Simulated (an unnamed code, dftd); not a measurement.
Reaction: CH2NO+ (SMILES [NH2+]=C=O) → CH2NO+ (SMILES [OH+]=C=N)
Each species at its own B3LYP-D3(BJ)/def2-TZVP minimum (unnamed code), one conformer.

Wanted: isomerisation energy (enthalpy at 298 K, B3LYP-D3(BJ) rigid-rotor harmonic-oscillator terms), in kcal/mol. Open shells are spin-unrestricted; no spin-orbit coupling. Correlated methods leave the cores frozen. Rows without X2C or -DK are non-relativistic. CBS(X,Y): correlation extrapolated as X^-3, Hartree-Fock from the larger set (Q,5: extrapolated as (X+1)exp(-9√X)). A bracket is a step between two methods taken in the basis named. The functionals are non-relativistic, so their misses hold any scalar relativity. Double hybrids freeze cores in their MP2 part. '+ core + X2C': CCSD(T) terms for core correlation (cc-pwCVTZ) and scalar relativity (cc-pVTZ-DK).

```
level                                                                            program  isomerisation energy (kcal/mol)  difference against the last row
------------------------------------------------------------------------  --------------  -------------------------------  -------------------------------
HF/CBS(cc-pVQZ,cc-pV5Z)                                                          unnamed                             16.1                              0.2
r2SCAN-D4/def2-TZVPD                                                     unnamed + dftd4                             17.1                              1.2
r2SCAN/def2-TZVPD                                                                unnamed                             17.1                              1.2
B3LYP-D3(BJ)/def2-TZVPD                                                  unnamed + dftd3                             16.1                              0.2
r2SCANh-D4/def2-TZVPD                                                    unnamed + dftd4                             16.8                              0.9
wB97M-V/def2-TZVPD                                                               unnamed                             16.2                              0.3
B2GP-PLYP/def2-TZVPD                                                             unnamed                             16.5                              0.6
MP2/CBS(cc-pVQZ,cc-pV5Z)                                                         unnamed                             16.3                              0.4
CCSD/CBS(cc-pVTZ,cc-pVQZ)                                                        unnamed                             15.7                             -0.2
CCSD/CBS(cc-pVQZ,cc-pV5Z)                                                        unnamed                             15.7                             -0.2
CCSD(T)/CBS(cc-pVTZ,cc-pVQZ) + core + X2C                                        unnamed                             15.8                             -0.1
CCSDT(Q)/cc-pVDZ                                                                 unnamed                             19.5                              3.6
CCSDT(Q)/cc-pVTZ                                                                 unnamed                             16.5                              0.6
CCSD(T)/CBS(cc-pVQZ,cc-pV5Z) + [CCSDT(Q) - CCSD(T)]/cc-pVTZ + core + X2C         unnamed                             15.9                              0.0
```
